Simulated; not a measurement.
Gas-phase electronic energies from the program, PBE0-D4/def2-TZVP geometries. CCSD(T)/CBS is the MP2 limit (def2-TZVPP, def2-QZVPP) plus CCSD(T) − MP2 in def2-TZVPP, frozen cores. This one scheme is used for every species. DFT in def2-TZVPP. B3LYP here is the variant with VWN-RPA as its local correlation; programs differ in this. For Br outer-core shells are correlated without core-valence functions, which leaves a few kJ/mol of doubt a bond. Scalar relativity is left out up to krypton. One conformer a species, not always the lowest.

Reaction (ligand exchange at the Si–C bond): `NCOC[SiH3]` + `O[SiH](Br)O[SiH3]` → `[SiH3]O[SiH](Br)O[SiH3]` + `COCN`

```json
{"level": "PBE-D4", "ΔE (kcal/mol)": "-26.6", "difference from CCSD(T)/CBS": "3.7"}
{"level": "r2SCAN-D4", "ΔE (kcal/mol)": "-29.6", "difference from CCSD(T)/CBS": "0.7"}
{"level": "PBE0-D4", "ΔE (kcal/mol)": "-28.2", "difference from CCSD(T)/CBS": "2.1"}
{"level": "B2PLYP", "ΔE (kcal/mol)": "-30.6", "difference from CCSD(T)/CBS": "-0.3"}
{"level": "PBE", "ΔE (kcal/mol)": "-25.9", "difference from CCSD(T)/CBS": "4.4"}
{"level": "r2SCAN", "ΔE (kcal/mol)": "-29.4", "difference from CCSD(T)/CBS": "0.9"}
{"level": "PBE0", "ΔE (kcal/mol)": "-27.5", "difference from CCSD(T)/CBS": "2.8"}
{"level": "B3LYP", "ΔE (kcal/mol)": "-29.8", "difference from CCSD(T)/CBS": "0.5"}
{"level": "HF/def2-TZVPP", "ΔE (kcal/mol)": "-34.9", "difference from CCSD(T)/CBS": "-4.6"}
{"level": "MP2/def2-TZVPP", "ΔE (kcal/mol)": "-31.0", "difference from CCSD(T)/CBS": "-0.7"}
{"level": "CCSD(T)/def2-TZVPP", "ΔE (kcal/mol)": "-30.4", "difference from CCSD(T)/CBS": "-0.1"}
{"level": "MP2/def2-QZVPP", "ΔE (kcal/mol)": "-31.1", "difference from CCSD(T)/CBS": "-0.8"}
{"level": "SCS-MP2/def2-QZVPP", "ΔE (kcal/mol)": "-31.9", "difference from CCSD(T)/CBS": "-1.6"}
{"level": "HF/CBS(def2)", "ΔE (kcal/mol)": "-35.5", "difference from CCSD(T)/CBS": "-5.2"}
{"level": "MP2/CBS(def2)", "ΔE (kcal/mol)": "-30.9", "difference from CCSD(T)/CBS": "-0.6"}
{"level": "CCSD/CBS(def2)", "ΔE (kcal/mol)": "-30.9", "difference from CCSD(T)/CBS": "-0.6"}
{"level": "CCSD(T)/CBS", "ΔE (kcal/mol)": "-30.3", "difference from CCSD(T)/CBS": "0"}
```

Largest T1 diagnostic among the species: 0.011.

The D4 term adds −1.1 kcal/mol with B3LYP and −0.7 kcal/mol with PBE0; it sums over pairs of atoms, weighted by their polarisabilities, and B3LYP, whose exchange is more repulsive, gets the larger term. In def2-TZVPP, CCSD(T) changes the Hartree–Fock value by +4.5 kcal/mol (the triples alone add +0.6 kcal/mol) and MP2 changes it by +4.0 kcal/mol.

CCSD(T)/CBS has its own doubt, a few kJ/mol and more with outer-core shells, so smaller differences from it don't rank the levels.

Wall times of runs on species here (10 to 14 atoms): PBE-D4/def2-TZVPP single point (4 runs), 1.9 to 2.9 s each on 2 to 4 threads, plus one NVIDIA H100 GPU for one of the runs; PBE0-D4/def2-TZVPP single point (4 runs), 2 to 3.6 s each on 2 to 4 threads, plus one NVIDIA H100 GPU for one of the runs; MP2/def2-QZVPP single point (3 runs), 5.5 to 33 s each on 2 to 4 threads, plus one NVIDIA H100 GPU for one of the runs; CCSD(T)/def2-QZVPP single point, 47 s on one NVIDIA H100 GPU, with 2 threads; CCSD(T)/def2-TZVPP single point (4 runs), 6 s to 5.1 min each on 2 to 4 threads, plus one NVIDIA H100 GPU for 2 of the runs; PBE0-D4/def2-TZVP vibrational analysis, 3 min on 4 threads. They ran on various AMD EPYC and Arm Neoverse processors. The hosts and some GPUs were shared with other jobs. The program was a development build.
